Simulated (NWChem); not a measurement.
System: BH$_{2}$OClF$_{2}$; SMILES of its parts FB(F)Cl.O

```xyz
7

B      0.2675     0.2292     0.0037
F      0.7250     0.7537     1.1623
F      0.7649     0.7585    -1.1357
Cl    -0.0625    -1.5450    -0.0030
O     -1.3725     0.9867    -0.0278
H     -1.3480     1.6137    -0.7741
H     -1.4285     1.5206     0.7860
```
Atoms are numbered in this order, from 1.

The geometry was optimised at B3LYP/6-31G* (spherical d).

Give the principal values of the shielding tensors (ppm) of B1, F2, F3, Cl4, O5 from B3LYP/6-31G* (spherical d), GIAO (NWChem), with their diamagnetic and paramagnetic parts as GIAO splits them.


```csv
atom,σ11,σ22,σ33,isotropic,diamagnetic,paramagnetic
B1,88.5,100.8,112.6,100.6,197.3,-96.6
F2,227.1,338.5,349.7,305.1,472.2,-167.1
F3,228.4,338.9,350.6,306.0,472.2,-166.2
Cl4,812.1,880.0,1065.6,919.2,1148.1,-228.9
O5,205.9,239.5,299.9,248.4,391.7,-143.2
```
